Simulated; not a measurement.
Neutral tungsten, 74 electrons, occupied as [Xe] 4f14 5d4 6s2.

Method: scalar-relativistic Kohn-Sham, XLYP, spin-polarised, spherical densities, finite nucleus; open shells are filled with parallel spins first (spin-orbit coupling, left out, can overturn this in heavy ions); Fermi nuclear charge, rms radius 5.3658 fm; computed with a radial shooting solver on a logarithmic mesh with Libxc functionals.

Energy parts (hartree):
total: -16141.9496
kinetic: 17780.4792
electron-nucleus: -39904.7422
Hartree: 6306.9292
exchange-correlation: -324.6158

Orbitals (lengths in bohr, moments of r in powers of bohr; <r^-3> diverges for s and p1/2; r(90%) holds 90 % of the orbital's charge):
| orbital | occ. | eigenvalue (hartree) | r(90%) | <r^2> | <r^-3> |
|---|---|---|---|---|---|
| 1s up | 1 | -2553.388 | 0.0334 | 0.0004630 | - |
| 1s down | 1 | -2553.388 | 0.0334 | 0.0004630 | - |
| 2s up | 1 | -440.7260 | 0.120 | 0.007120 | - |
| 2s down | 1 | -440.7201 | 0.120 | 0.007120 | - |
| 2p up | 3 | -385.5345 | 0.113 | 0.005890 | 19760 |
| 2p down | 3 | -385.5298 | 0.113 | 0.005890 | 19760 |
| 3s up | 1 | -101.4802 | 0.295 | 0.04622 | - |
| 3s down | 1 | -101.4787 | 0.295 | 0.04622 | - |
| 3p up | 3 | -85.12975 | 0.301 | 0.04698 | 4405 |
| 3p down | 3 | -85.12789 | 0.301 | 0.04698 | 4405 |
| 3d up | 5 | -66.29521 | 0.283 | 0.03897 | 566.1 |
| 3d down | 5 | -66.29139 | 0.283 | 0.03897 | 566.0 |
| 4s up | 1 | -20.91236 | 0.645 | 0.2282 | - |
| 4s down | 1 | -20.90702 | 0.645 | 0.2282 | - |
| 4p up | 3 | -15.54711 | 0.695 | 0.2599 | 1024 |
| 4p down | 3 | -15.54214 | 0.695 | 0.2599 | 1024 |
| 4d up | 5 | -8.74094 | 0.767 | 0.3032 | 112.5 |
| 4d down | 5 | -8.73505 | 0.766 | 0.3029 | 112.5 |
| 4f up | 7 | -1.20382 | 1.01 | 0.4688 | 19.02 |
| 4f down | 7 | -1.19129 | 1.00 | 0.4610 | 19.14 |
| 5s up | 1 | -2.91002 | 1.54 | 1.287 | - |
| 5s down | 1 | -2.85810 | 1.53 | 1.273 | - |
| 5p up | 3 | -1.60042 | 1.84 | 1.784 | 145.5 |
| 5p down | 3 | -1.53314 | 1.83 | 1.766 | 148.8 |
| 5d up | 4 | -0.18448 | 3.27 | 5.076 | 6.714 |
| 5d down | 0 | -0.11384 | 3.63 | 6.045 | 6.260 |
| 6s up | 1 | -0.22021 | 4.66 | 11.19 | - |
| 6s down | 1 | -0.18010 | 5.00 | 12.69 | - |
| 6p up | 0 | -0.05420 | 7.52 | 27.56 | 7.298 |
| 6p down | 0 | -0.03944 | 8.41 | 34.24 | 5.156 |

The highest occupied level is 6s down at -4.901 eV. The electron density at the nucleus is 1.517e+06 e/bohr^3 (large components only).

The run behind this took 0.36 s on one thread (processor not recorded).
